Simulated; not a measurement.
What each rung costs, and what it gives

Saddle point of CH₁₅FOSi₄, closed shell (CH₁₂Si₄ ([CH3][Si]([SiH3])([SiH3])[SiH3]) + H₂O + HF → CH₁₀Si₃ ([CH3][SiH]([SiH3])[SiH3]) + SiH₄O ([OH][SiH3]) + HF; bonds formed: Si1–H8, Si2–O9; bonds broken: Si1–Si2, H8–O9), PBE0-D4/def2-TZVP structure:

Si1  (-0.326, 0.061, -0.418)
Si2  (-0.611, -0.331, 2.056)
Si3  (1.658, -0.745, -1.484)
Si4  (-2.085, -1.492, -0.582)
C5  (-0.931, 1.825, -0.659)
H6  (2.178, 1.256, 0.215)
F7  (2.283, 0.981, -1.205)
H8  (0.697, 0.406, 1.045)
O9  (1.868, 1.276, 1.187)
H10  (0.354, 0.000, 3.138)
H11  (-1.859, 0.441, 2.262)
H12  (-0.837, -1.796, 2.062)
H13  (0.991, -2.125, -1.609)
H14  (2.768, -1.206, -0.593)
H15  (1.822, -0.490, -2.941)
H16  (-3.214, -1.197, 0.342)
H17  (-2.576, -1.368, -1.983)
H18  (-1.588, -2.866, -0.335)
H19  (-1.788, 2.073, -0.031)
H20  (-1.225, 1.942, -1.706)
H21  (-0.122, 2.530, -0.464)
H22  (2.543, 0.823, 1.702)
(Å)

Barriers are electronic and count from the start structure reached by relaxing down the imaginary mode.

Basis: as named in each row; cores frozen in the correlated methods. B3LYP uses VWN-RPA correlation. Extrapolation: Hartree–Fock as exp(−7.88 √X), correlation as X^−2.97.

Times are rough, for one single point on 4 threads of a shared host (AMD EPYC 7R13), with one NVIDIA H100 (or a share of it) where marked.

The estimate by CCSD(T) at an estimated basis limit (MP2 extrapolated from triple and quadruple zeta, plus CCSD(T) − MP2 in triple zeta) is 2.332 eV.

```csv
method,basis,time (s),barrier (eV),method less estimate
HF,STO-3G,under 1,5.646,3.315
PBE-D4,STO-3G,1,2.117,-0.214
SPW92,def2-SVP,2,1.354,-0.977
B3LYP-D4,6-31G,2,2.592,0.261
PBE-D4,def2-SVP,2,1.822,-0.509
B3LYP-D4,def2-TZVPP,3 (H100),2.218,-0.114
SPW92,def2-TZVPP,3 (H100),1.366,-0.966
PBE0-D4,def2-SVP,3,2.159,-0.173
BHLYP-D4,def2-TZVPP,4 (H100),2.522,0.191
r2SCAN0-D4,def2-TZVPP,4 (H100),2.170,-0.161
PBE-D4,def2-TZVPP,4 (H100),1.833,-0.499
BLYP-D4,def2-TZVPP,4 (H100),1.999,-0.332
PBE0-D4,def2-TZVPP,4 (H100),2.117,-0.214
CAM-B3LYP-D4,def2-TZVPP,4 (H100),2.284,-0.047
r2SCAN-D4,def2-TZVPP,6 (H100),1.949,-0.383
B2PLYP,def2-TZVPP,6 (H100),2.348,0.016
CCSD(T),def2-SVP,6 (H100),2.685,0.353
wB97X-V,def2-TZVPP,6 (H100),2.308,-0.023
PBE-QIDH,def2-TZVPP,6 (H100),2.305,-0.027
RPA on PBE,def2-TZVPP,6 (H100),2.360,0.029
MP2,def2-QZVPP,7 (H100),2.271,-0.061
B97M-V,def2-TZVPP,7 (H100),2.153,-0.179
wB97M-V,def2-TZVPP,8 (H100),2.178,-0.154
wB97M-V,def2-SVP,11,2.220,-0.112
CCSD(T),def2-TZVPP,32 (H100),2.402,0.070
```

All methods are single points on the PBE0-D4 structures.

T1 diagnostic: at most 0.015.

Labels in which every atom is bracketed show which atoms are joined, not bond orders.
